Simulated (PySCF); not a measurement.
Atom-mapped SMILES (the numbers label the heavy atoms): `[CH:1]#[C:2]/[C:3]([C:4]#[N:5])=[CH:6]/[CH2:7][C:8](=[CH2:9])[CH3:10]`. Hydrogens are named by the atom that carries them. Ha(C9) is cis to C7; Hb(C9) is trans to C7.

Equivalent nuclei averaged, no solvent model, no relativistic terms, a single conformation. σ from GIAO-KT2/pcSseg-1; coordinates at the PBE0-D3(BJ)/def2-SVP level; PySCF 2.14.0 with density-fitted response routines.

δ = σ(ref) − σ, references computed at the same level: ¹³C and ¹H vs TMS; ¹⁵N vs NH3.

```csv
atoms,nucleus,count,δ (ppm)
C3,¹³C,1,96.1
N5,¹⁵N,1,?
H(C10),¹H,3,1.84
H(C1),¹H,1,3.22
C2,¹³C,1,75.3
C6,¹³C,1,?
Hb(C9),¹H,1,5.06
C1,¹³C,1,80.0
C10,¹³C,1,23.8
H(C6),¹H,1,?
Ha(C9),¹H,1,5.00
C9,¹³C,1,113.4
C8,¹³C,1,?
H(C7),¹H,2,3.22
C4,¹³C,1,?
C7,¹³C,1,46.0
```

Task: Complete the table.

Result: 
- C6: 157.3 ppm, alkene CH; the olefinic region
- C8: 140.6 ppm, fully substituted alkene carbon; the olefinic region
- C4: 109.0 ppm, nitrile carbon; C≡N carbons fall here, among the sp2 signals but without a proton
- H(C6): 6.52 ppm, hydrogen on an alkene CH; a vinylic proton, deshielded by the sp2 carbon and the C=C anisotropy
- N5: 303.1 ppm, nitrile nitrogen

Shifts are as computed. Against solution values, carbons near 30 ppm lie about +2 ppm off and those near 130 ppm about -5 ppm. Of 1211 compounds with measured shifts, 218 miss one by over three times the rms of a fit or turn the order of signals round; such compounds aren't used in these exercises. Experimental scales use liquid or dissolved standards, which lie at an offset from isolated NH3 (liquid NH3: subtract about 20 ppm). Unscaled 15N shifts of sp2 nitrogen come out 20 to 40 ppm too high even then.

The KT2/pcSseg-1 NMR shielding run behind this (19 atoms in its input) took 58 s of wall time on one thread (processor not recorded).
